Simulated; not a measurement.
Ag II, configuration [Kr] 4d10 (the NIST ground configuration).

All-electron calculation, scalar-relativistic Kohn-Sham, PBEsol, spin-polarised, spherical densities, finite nucleus; Fermi nuclear charge, rms radius 4.5454 fm. Program: a radial shooting solver on a logarithmic mesh with Libxc functionals.

Energy parts (eV):
part                       energy
total                 -144577.073
kinetic                150181.776
electron-nucleus      -349169.962
Hartree                 58393.639
exchange-correlation    -3982.526

Orbitals (lengths in bohr, moments of r in powers of bohr; r(90%) holds 90 % of the orbital's charge):
orbital  occ.  eigenvalue (eV)  r(90%)     <r^2>      <r^4>
1s          2        -25323.22  0.0558  0.001309  4.457e-06
2s          2        -3735.622   0.209   0.02148  0.0007926
2p          6        -3352.325   0.192   0.01692  0.0005681
3s          2        -691.2148   0.543    0.1556    0.03711
3p          6        -565.3206   0.554    0.1571    0.03970
3d         10        -366.5868   0.547    0.1426    0.03809
4s          2        -103.1790    1.33    0.9443      1.348
4p          6         -66.7637    1.48     1.152      2.113
4d         10         -15.6430    2.24     2.355      11.69

The highest occupied level is 4d at -15.643 eV. For comparison, the ionisation energy in NIST's Atomic Spectra Database is 21.484 eV (measured). In exact Kohn-Sham theory the highest level is minus the ionisation energy, but local and semilocal functionals leave it too shallow, through self-interaction and a potential that decays too fast; potentials with the right tail come closer. The density falls to 0.001 e/bohr^3 at r = 3.58 bohr.

Time and hardware: the calculation behind this needed 0.24 s (wall time) on one thread (processor not recorded).
